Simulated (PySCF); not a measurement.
# Finite-field polarisability of C (carbon, neutral)

[He] 2s2 2p2, high-spin 3P determinant. All numbers are calculated (PySCF 2.14, scalar relativity by spin-free X2C-1e, in dyall-av3z). Frozen: 1s2. Energy changes in a uniform field (μhartree):

| axis | F (au) | HF | MP2 | CCSD | CCSD(T) |
| --- | --- | --- | --- | --- | --- |
| x | 0.0043 | -100.365 | -89.544 | -94.136 | -94.781 |
| x | 0.0086 | -401.513 | -358.450 | -376.681 | -379.258 |
| y | 0.004 | -99.682 | -98.704 | -98.794 | -99.388 |
| y | 0.008 | -399.052 | -395.226 | -395.619 | -398.011 |

By symmetry the remaining axis equals y.

Question: Derive α along x at CCSD(T) from the two fields.

Answer: With ΔE = −αF²/2 − γF⁴/24, α = −(16 ΔE(F) − ΔE(2F))/(6F²) = 10.25 bohr³.

Question: And the mean polarisability at each level?

Answer: The components xx, yy, zz at CCSD(T) are 10.25, 12.42, 12.42, the third axis being equal by symmetry to one of the two computed. Means: HF 11.92, MP2 11.45, CCSD 11.62, CCSD(T) 11.70 bohr³. Reference: 11.3 ± 0.4 bohr³ (recommended; Schwerdtfeger and Nagle, table of static dipole polarizabilities (2023 update)).

Run time: the PySCF run behind this needed 36 s on one thread of Arm Neoverse N1. The host was shared with other jobs. Work shared with other runs, such as the integrals, isn't counted.
